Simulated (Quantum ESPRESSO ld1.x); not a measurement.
Results of a calculation; reference values are marked as such.
One sound ld1.x (Quantum ESPRESSO 7.5) input for the radon ion Rn2+ gives E = -23614.15 hartree in 30 iterations:

```
 &input
    zed=86.0,
    iswitch=1,
    rel=2,
    dft='PBESOL',
    config='[Hg] 6p4',
    lsmall=.true.,
    prefix='ld1',
    max_out_wfc=37,
    file_charge='ld1.rho',
 /
```

Changed or added lines, one case at a time, and what came of them:

- xmin=0.0: ignored. A value of zero is read as not set, so the default xmin is used, as the mesh line shows.
- tr2=1e-25: usable despite the warning. The threshold lies below the rounding noise, so the cycle runs to its limit and warns, but the energy differs from the sound run by less than 1e-5 hartree.
- atom='Xx' (without zed): crashed. The program stops in dirsol with "no classical turning point found": the symbol names no element.
- beta=0.001: not converged. So little new potential is mixed in that the limit of 200 iterations comes first; the energy is off by -0.1194 hartree.
- lsd=2: refused. The program stops in ld1_readin with "lsd not correct": lsd takes 0 or 1.
- lsd=1: refused. The program stops in ld1_readin with "local spin density and spin-orbit not allowed": spin polarisation goes with rel = 0 or 1 alone.
- atom='Rn': harmless. atom and zed name the same element, and the result equals that of the sound run.
